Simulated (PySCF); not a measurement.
MgO, SMILES [O]=[Mg]. Heavy atoms are numbered as in [Mg:1]=[O:2].

Geometry: r2SCAN-D4/def2-TZVPD.

Calculation: B3LYP/def2-TZVPD (PySCF).

Mulliken values depend strongly on the basis, most of all with diffuse functions as here. ESP charges are fitted to the potential on shells at 1.4 to 2.0 van der Waals radii. Atomic charges (e), one atom of each kind:

```json
[
 {"atom": "Mg1", "meta-Löwdin": "1.20", "Mulliken": "0.77", "IAO": "?", "ESP fit": "0.89"},
 {"atom": "O2", "meta-Löwdin": "-1.20", "Mulliken": "-0.77", "IAO": "?", "ESP fit": "-0.89"}
]
```

Question: Complete the blanks. (The exact figures need the calculation; the answer reports its results.)

Answer: 
- Mg1, IAO: 1.32
- O2, IAO: -1.32
